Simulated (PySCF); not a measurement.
PySCF input for B(F)3(OH2) (BF₃H₂O), SMILES FB(F)F.O (of its parts, which are bonded in the computed structure), neutral, multiplicity 1, C-PCM-M06-2X/def2-SVP. Coordinates come from a B3LYP-D3(BJ)/def2-SVP optimisation.

```python
import numpy as np
from pyscf import gto, scf, dft
from pyscf.solvent import pcm

mol = gto.M(
    atom='''
    B    -0.28649265    0.03931264   -0.00000000
    F    -0.31724333    0.75244234   -1.14912085
    F    -0.31724335    0.75244241    1.14912080
    F    -0.91146406   -1.14334269    0.00000003
    O     1.45535627   -0.42992533    0.00000002
    H     1.85158488   -0.00551956    0.77824802
    H     1.85158489   -0.00551960   -0.77824800
    ''',
    basis='def2-SVP',
    charge=0,
    spin=0,
    max_memory=1600,
    verbose=3,
)
mf = dft.RKS(mol, xc='m06-2x').density_fit(auxbasis='def2-universal-jkfit')
mf.grids.level = 4
mf.conv_tol = 1e-9
mf.max_cycle = 100
mf.kernel()
res = {}
for name, eps in {'water': 78.355, 'ethanol': 24.852, 'toluene': 2.3741}.items():
    s = mf.PCM()
    s.with_solvent.method, s.with_solvent.eps, s.with_solvent.lebedev_order = 'C-PCM', eps, 29
    s.kernel(mf.make_rdm1())
    res[name] = (s.e_tot, eps, s.dip_moment(), s.mo_energy, s.converged)
    print(f'{name}: electrostatic solvation free energy {(s.e_tot - mf.e_tot) * 627.509474:.3f} kcal/mol')
```

Program output:

```
converged SCF energy = -400.562848268774

WARN: PCM is an experimental feature. It is still in testing.
Features and APIs may be changed in the future.

converged SCF energy = -400.582625918623
Dipole moment(X, Y, Z, Debye):  5.14468,  0.70101,  0.00000
water: electrostatic solvation free energy -12.411 kcal/mol

WARN: PCM is an experimental feature. It is still in testing.
Features and APIs may be changed in the future.

converged SCF energy = -400.582022147307
Dipole moment(X, Y, Z, Debye):  5.12660,  0.69647,  0.00000
ethanol: electrostatic solvation free energy -12.032 kcal/mol

WARN: PCM is an experimental feature. It is still in testing.
Features and APIs may be changed in the future.

converged SCF energy = -400.573984479545
Dipole moment(X, Y, Z, Debye):  4.88746,  0.63722,  0.00000
toluene: electrostatic solvation free energy -6.988 kcal/mol
```

The run converged.
